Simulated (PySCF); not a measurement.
Isomers of C8H13FO, mass 144.095 u with the commonest isotopes. Method: PBE0/pcSseg-1 in PySCF (dipole) on a GFN2-xTB geometry, gas phase. One conformer each, none proved a minimum here; rigid rotors.

Problem. Order these by rotational constant B, largest first.
A. `[CH3:1][CH2:2]/[C:3](=[CH:4]/[C:5]([CH3:6])=[O:7])[CH2:8][CH2:9][F:10]` with C1–C2–C3–C4 -99°, C3–C4–C5–C6 -171°, C2–C3–C8–C9 96°, C3–C8–C9–F10 -65°
B. `[CH3:1][CH2:2]/[CH:3]=[C:4](\[C:5](=[O:6])[F:7])[CH:8]([CH3:9])[CH3:10]` with C1–C2–C3–C4 178°, C3–C4–C5–O6 0°, C3–C4–C8–C9 25°
C. `[CH3:1][C@@H:2]1[CH2:3][CH2:4][CH2:5][C@@:6]1([CH3:7])[C:8](=[O:9])[F:10]` with C5–C6–C8–O9 -1°, C1–C2–C3–C4 -163°, C2–C3–C4–C5 43°, C3–C4–C5–C6 -33°, C4–C5–C6–C7 135°

Solution. C (1257 MHz), B (998.9 MHz), A (922.2 MHz).

Problem. Order these by radius of gyration √(Σ m r²/M), smallest first.
A. `[CH3:1][CH2:2]/[C:3](=[CH:4]/[C:5]([CH3:6])=[O:7])[CH2:8][CH2:9][F:10]` with C1–C2–C3–C4 -99°, C3–C4–C5–C6 -171°, C2–C3–C8–C9 96°, C3–C8–C9–F10 -65°
B. `[CH3:1][CH2:2][C@@H:3]1[CH2:4][CH2:5][C:6](=[O:7])[CH2:8][C@H:9]1[F:10]` with C1–C2–C3–C4 -68°, C2–C3–C4–C5 180°, C3–C4–C5–C6 57°, C4–C5–C6–O7 126°, C5–C6–C8–C9 52°
C. `[CH3:1][C@@H:2]1[CH2:3][CH2:4][CH2:5][C@@:6]1([CH3:7])[C:8](=[O:9])[F:10]` with C5–C6–C8–O9 -1°, C1–C2–C3–C4 -163°, C2–C3–C4–C5 43°, C3–C4–C5–C6 -33°, C4–C5–C6–C7 135°
D. `[CH3:1][CH2:2]/[CH:3]=[C:4](\[C:5](=[O:6])[F:7])[CH:8]([CH3:9])[CH3:10]` with C1–C2–C3–C4 178°, C3–C4–C5–O6 0°, C3–C4–C8–C9 25°

Solution. C (2.048 Å), B (2.300 Å), D (2.355 Å), A (2.398 Å).

Problem. Order these by rotational constant A, smallest first.
A. `[CH3:1][CH2:2][C@@H:3]1[CH2:4][CH2:5][C:6](=[O:7])[CH2:8][C@H:9]1[F:10]` with C1–C2–C3–C4 -68°, C2–C3–C4–C5 180°, C3–C4–C5–C6 57°, C4–C5–C6–O7 126°, C5–C6–C8–C9 52°
B. `[CH3:1][CH2:2]/[CH:3]=[C:4](\[C:5](=[O:6])[F:7])[CH:8]([CH3:9])[CH3:10]` with C1–C2–C3–C4 178°, C3–C4–C5–O6 0°, C3–C4–C8–C9 25°
C. `[CH3:1][C@@H:2]1[CH2:3][CH2:4][CH2:5][C@@:6]1([CH3:7])[C:8](=[O:9])[F:10]` with C5–C6–C8–O9 -1°, C1–C2–C3–C4 -163°, C2–C3–C4–C5 43°, C3–C4–C5–C6 -33°, C4–C5–C6–C7 135°

Solution. B (1509 MHz), C (1725 MHz), A (2078 MHz).

```tsv
SMILES	point group	Ia (u·Å²)	Ib (u·Å²)	Ic (u·Å²)	κ	μa (D)	μb (D)	μc (D)
C[C@@H]1CCC[C@@]1(C)C(=O)F	C1	292.93	402.07	514.12	-0.26	2.78	1.01	1.22
CC/C=C(\C(=O)F)C(C)C	C1	334.95	505.96	757.76	-0.21	0.58	3.35	0.06
CC/C(=C/C(C)=O)CCF	C1	333.84	548.02	775.59	-0.37	0.12	2.44	0.18
CC[C@@H]1CCC(=O)C[C@H]1F	C1	243.25	544.38	736.97	-0.65	2.32	1.46	0.76
```

Time and hardware: 4 timed runs behind this (PBE0/pcSseg-1 NMR shielding; inputs of 23 atoms) took 97 s to 5.8 min of wall time each, on one thread of Intel Xeon at 2.5 GHz (where recorded). Some hosts were shared, so the times are rough.
